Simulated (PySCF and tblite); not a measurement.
4 constitutional isomers of C₇H₁₆O:

| isomer | SMILES |
| --- | --- |
| A | [CH3:1][O:2][C:3]([CH3:4])([CH3:5])[CH:6]([CH3:7])[CH3:8] |
| B | [CH3:1][CH:2]([CH3:3])[O:4][C:5]([CH3:6])([CH3:7])[CH3:8] |
| C | [CH3:1][C@H:2]([OH:3])[CH2:4][C:5]([CH3:6])([CH3:7])[CH3:8] |
| D | [CH3:1][CH:2]([CH3:3])[CH2:4][C:5]([CH3:6])([CH3:7])[OH:8] |

Measured ¹³C shifts of one of them (ppm against TMS, one entry a carbon; solvent not stated per compound (mostly CDCl3 or CCl4); Pretsch, Buehlmann, Badertscher, Structure Determination of Organic Compounds, 4th ed. (2009)): 73, 63.5, 28.5, 28.5, 28.5, 25.2, 25.2.

Each isomer is a Boltzmann average at 298.15 K over at most 4 conformers: GFN2-xTB geometries, energies PBE0/pcSseg-1 (IEF-PCM, chloroform) (D3(BJ) added where defined), GIAO shieldings PBE0/pcSseg-1 (IEF-PCM, chloroform), GFN2-xTB thermal terms. Programs: PySCF with density fitting and tblite.

Computed shifts in falling order:

```csv
carbon,measured,A,B,C,D
1,73,80.2,75.9,69.9,73.8
2,63.5,51.2,68.0,56.6,55.4
3,28.5,38.8,30.1,33.1,32.7
4,28.5,23.8,30.1,31.8,32.7
5,28.5,23.8,30.1,31.8,28.6
6,25.2,19.2,27.4,31.8,26.4
7,25.2,19.2,27.4,29.6,26.4
```

Task: Which structure fits the measured spectrum?

Result: After a straight-line fit of each column to the measured values (slope held to 0.85 to 1.15; an offset alone for few or close values), with errors scored by one-sided Student-t tails (width 2 ppm, 10 degrees of freedom):

```json
{"isomer": "A", "slope": "1.040", "mean error (ppm)": "5.82", "largest error": "12.5", "P (%)": "0.0"}
{"isomer": "B", "slope": "1.040", "mean error (ppm)": "0.54", "largest error": "1.1", "P (%)": "99.7"}
{"isomer": "C", "slope": "0.850", "mean error (ppm)": "1.67", "largest error": "5.9", "P (%)": "0.3"}
{"isomer": "D", "slope": "0.881", "mean error (ppm)": "2.99", "largest error": "6.4", "P (%)": "0.0"}
```

The score favours B, which is the compound measured. Its computed assignment: ¹H (against TMS): 3.82 (H2, 1H), 1.20 (H6/H7/H8, 9H), 1.13 (H1/H3, 6H). ¹³C (against TMS): 75.9 (C5), 68.0 (C2), 30.1 (C6/C7/C8), 27.4 (C1/C3).

The conformer set may be incomplete (the search or the number kept was capped). Shifts are unscaled: against experiment ¹³C can be off by 15 ppm or more and ¹H by 0.8 ppm. A force-field rotamer fell away at GFN2-xTB, so the set may lack it. At least one structure keeps an imaginary mode at the tight-binding level.

Cost: the calculation behind this (24 atoms in its input) took 14 min on one thread of Arm Neoverse V1, with a peak memory of 1.3 GiB. The host was shared with other jobs.
